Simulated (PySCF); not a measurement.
Someone meant to run BHANDHLYP/6-31G* (PySCF) on C₂H₇AlO (SMILES C[O][AlH][CH3]), singlet, at a GFN2-xTB geometry (such geometries of metal compounds can be far from the true shape).

PySCF was given this input:
```python
from pyscf import gto, scf, dft

mol = gto.M(
    atom='''
Al   -0.53748479    0.52075511    0.38048217
H    -2.04843547    0.62096638    0.61684977
C     0.76229451    1.87122339    1.05754551
H     1.50132733    1.42987648    1.73444266
H     0.26698511    2.67616515    1.60496194
H     1.33383069    2.33713243    0.24794451
O    -0.11447699   -0.81668123   -0.48702466
C     0.22282289   -1.95706598   -1.22305035
H     0.13571699   -1.75032417   -2.29249842
H     1.25061002   -2.25497834   -1.00273802
H    -0.44762106   -2.78014898   -0.96600421
''',
    basis='6-31g*',
    verbose=4,
)

mf = dft.RKS(mol)
mf.xc = '0.5*HF + B88, LYP'
mf.kernel()
```

What the program printed (banner, timings and long lists left out):

```
PySCF version 2.14.0

[INPUT] verbose = 4
[INPUT] num. atoms = 11
[INPUT] num. electrons = 40
[INPUT] charge = 0
[INPUT] spin (= nelec alpha-beta = 2S) = 0
[INPUT] symmetry False subgroup None
[INPUT] Mole.unit = angstrom
[INPUT] Symbol           X                Y                Z      unit          X                Y                Z       unit  Magmom
[INPUT]  1 Al    -0.537484790000   0.520755110000   0.380482170000 AA   -1.015699049219   0.984084535868   0.719007096580 Bohr   0.0
[INPUT]  2 H     -2.048435470000   0.620966380000   0.616849770000 AA   -3.870982022145   1.173456390763   1.165677125301 Bohr   0.0
[INPUT]  3 C      0.762294510000   1.871223390000   1.057545510000 AA    1.440527850160   3.536099724980   1.998471378163 Bohr   0.0
[INPUT]  4 H      1.501327330000   1.429876480000   1.734442660000 AA    2.837097477025   2.702074939157   3.277621606162 Bohr   0.0
[INPUT]  5 H      0.266985110000   2.676165150000   1.604961940000 AA    0.504528737237   5.057219197606   3.032938506951 Bohr   0.0
[INPUT]  6 H      1.333830690000   2.337132430000   0.247944510000 AA    2.520574700640   4.416540209539   0.468547217989 Bohr   0.0
[INPUT]  7 O     -0.114476990000  -0.816681230000  -0.487024660000 AA   -0.216330158665  -1.543303855773  -0.920343223309 Bohr   0.0
[INPUT]  8 C      0.222822890000  -1.957065980000  -1.223050350000 AA    0.421074236384  -3.698318709904  -2.311230198053 Bohr   0.0
[INPUT]  9 H      0.135716990000  -1.750324170000  -2.292498420000 AA    0.256467941550  -3.307633310507  -4.332194154798 Bohr   0.0
[INPUT] 10 H      1.250610020000  -2.254978340000  -1.002738020000 AA    2.363310426437  -4.261291479426  -1.894900232489 Bohr   0.0
[INPUT] 11 H     -0.447621060000  -2.780148980000  -0.966004210000 AA   -0.845881210988  -5.253720157689  -1.825483392077 Bohr   0.0

nuclear repulsion = 153.941917754203
number of shells = 40
number of NR pGTOs = 160
number of NR cGTOs = 74
basis = 6-31g*
ecp = {}

******** <class 'pyscf.dft.rks.RKS'> ********
method = RKS
initial guess = minao
damping factor = 0
level_shift factor = 0
DIIS = <class 'pyscf.scf.diis.CDIIS'>
diis_start_cycle = 1
diis_space = 8
diis_damp = 0
SCF conv_tol = 1e-09
SCF conv_tol_grad = None
SCF max_cycles = 50
direct_scf = True
direct_scf_tol = 1e-13
XC library pyscf.dft.libxc version 7.1.2
    S. Lehtola, C. Steigemann, M. J. T. Oliveira, and M. A. L. Marques,  SoftwareX 7, 1–5 (2018)
XC functionals = 0.5*HF + B88, LYP
    A. D. Becke,  Phys. Rev. A 38, 3098 (1988)
    C. Lee, W. Yang, and R. G. Parr,  Phys. Rev. B 37, 785 (1988)
    B. Miehlich, A. Savin, H. Stoll, and H. Preuss,  Chem. Phys. Lett. 157, 200 (1989)
radial grids:
    Treutler-Ahlrichs [JCP 102, 346 (1995); DOI:10.1063/1.469408] (M4) radial grids

becke partition: Becke, JCP 88, 2547 (1988); DOI:10.1063/1.454033
pruning grids: <function nwchem_prune>
grids dens level: 3
symmetrized grids: False
atomic radii adjust function: <function treutler_atomic_radii_adjust>
small_rho_cutoff = 0
Set gradient conv threshold to 3.16228e-05
Initial guess from minao.
tot grids = 130160
init E= -417.535681535316
  HOMO = -0.551644023326532  LUMO = -0.208938112007101  gap/eV = 9.32550
cycle= 1 E= -417.583564162826  delta_E= -0.0479  |g|= 1.17  |ddm|=  2.9
  HOMO = -0.248560971268327  LUMO = -0.0227628432450055  gap/eV = 6.14428
cycle= 2 E= -417.561247561335  delta_E= 0.0223  |g|= 1.23  |ddm|= 1.59
  HOMO = -0.470699205783311  LUMO = -0.0580131515219349  gap/eV = 11.22976
cycle= 3 E= -417.87252236331  delta_E= -0.311  |g|= 0.101  |ddm|= 0.899
  HOMO = -0.488216251242467  LUMO = -0.0574263238863377  gap/eV = 11.72239
cycle= 4 E= -417.874533135749  delta_E= -0.00201  |g|= 0.0426  |ddm|= 0.105
  HOMO = -0.483298695926044  LUMO = -0.0556414113831694  gap/eV = 11.63715
cycle= 5 E= -417.875054392987  delta_E= -0.000521  |g|= 0.003  |ddm|= 0.0387
  HOMO = -0.483232492724694  LUMO = -0.055302732631215  gap/eV = 11.64456
cycle= 6 E= -417.875058326945  delta_E= -3.93e-06  |g|= 0.000627  |ddm|= 0.00461
  HOMO = -0.483314979311574  LUMO = -0.0553800005959597  gap/eV = 11.64470
cycle= 7 E= -417.875058515133  delta_E= -1.88e-07  |g|= 0.000167  |ddm|= 0.00116
  HOMO = -0.483328055965968  LUMO = -0.0553848248672306  gap/eV = 11.64493
cycle= 8 E= -417.87505852412  delta_E= -8.99e-09  |g|= 6.29e-05  |ddm|= 0.000205
  HOMO = -0.483326302468829  LUMO = -0.0553828731706982  gap/eV = 11.64493
cycle= 9 E= -417.875058525341  delta_E= -1.22e-09  |g|= 7.16e-06  |ddm|= 6.15e-05
  HOMO = -0.483326338494393  LUMO = -0.0553838918032237  gap/eV = 11.64491
cycle= 10 E= -417.875058525366  delta_E= -2.55e-11  |g|= 9.42e-07  |ddm|= 1.13e-05
  HOMO = -0.483326057048155  LUMO = -0.0553836754018704  gap/eV = 11.64491
Extra cycle  E= -417.875058525369  delta_E= -2.39e-12  |g|= 2.66e-07  |ddm|= 1.79e-06
converged SCF energy = -417.875058525369
```

Problem. What went wrong, and how is it mended?

Solution. The exchange weights add up to more than one. The run ends without an error, but with the wrong result: -417.87506 Eh against -397.99794 Eh for the correct input (-19.88 Eh). Signs: functional in use 0.5*HF + B88, LYP in place of bhandhlyp. Mend: '0.5*HF + 0.5*B88, LYP'.
```diff
 mf = dft.RKS(mol)
-mf.xc = '0.5*HF + B88, LYP'
+mf.xc = 'bhandhlyp'
 mf.kernel()
```
